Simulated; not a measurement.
Excited configurations of Sg I: one electron is placed in a higher orbital outside [Rn] 5f14 6d3 7s2. The ground configuration is [Rn] 5f14 6d4 7s2. Calculated with a radial shooting solver on a logarithmic mesh with Libxc functionals: scalar-relativistic Kohn-Sham, PBE, spin-polarised, spherical densities, point nucleus; open shells are filled with parallel spins first (spin-orbit coupling, left out, can overturn this in heavy ions). Excitation = E - E(ground); binding = E(ion) - E, where the ion is the core of charge +1; n* = 1/sqrt(2 binding) in atomic units, and the quantum defect is n - n*.

| outer orbital | excitation (eV) | binding (eV) | n* | quantum defect | eigenvalue (eV) | <r> (bohr) |
|---|---|---|---|---|---|---|
| 7d | 6.665 | 1.653 | 2.869 | 4.131 | -0.804 | 10.29 |
| 7f | 7.632 | 0.686 | 4.453 | 2.547 | -0.405 | 27.58 |

Estimate the row for 7p.

Answer. excitation (eV) 3.560; binding (eV) 4.758; n* 1.691; quantum defect 5.309; eigenvalue (eV) -2.476; <r> (bohr) 4.451. The Delta-SCF ionisation energy is 8.318 eV (NIST Atomic Spectra Database: 7.8 eV, semi-empirical). Self-interaction in the functional shifts the binding energies and quantum defects, so they are the method's values and not measured ones. Open shells are spherical and high-spin; term and fine-structure splittings are not resolved. Spin-orbit splitting is averaged out at the scalar-relativistic level.

Timing: 5 timed runs behind this needed 0.44 to 1.1 s of wall time each (median 0.46 s), on one thread (processor not recorded).
